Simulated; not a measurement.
A geometry optimisation was started from the structure below. [HOSi]+ (intended: bonds O1–Si2, Si2–H3), positions of O1 and Si2 exchanged.

```xyz
3

O     -0.0108     0.0008    -0.0002
Si     1.4696    -0.0454     0.0272
H     -1.4588     0.0446    -0.0270
```
Charge +1, spin multiplicity 1.

Question: Describe the outcome of relaxing it with frozen-core CCSD(T)/def2-TZVP, restricted as run.

Answer: After 8 energy evaluations the energy has fallen by 55.6 kcal/mol and it rearranges. Against the start: Newly counted as bonds: O1–H3 (1.45 → 0.97 Å). The end point (C∞v): minimum.

Final geometry:
Bond lengths (Å): O1–Si2 1.542, O1–H3 0.967; angles (°): Si2–O1–H3 180.0.

The intended structure (bonds O1–Si2, Si2–H3) lies 63.8 kcal/mol higher at this level. Bonds are judged by distance (1.2 times the sum of covalent radii, 1.32 for bridging hydrogen, 1.5 where pieces are held stiffly; atoms across a flat four-ring of two O, N, S or halogen bridges, and doubly bridged s-block atoms, are not joined).
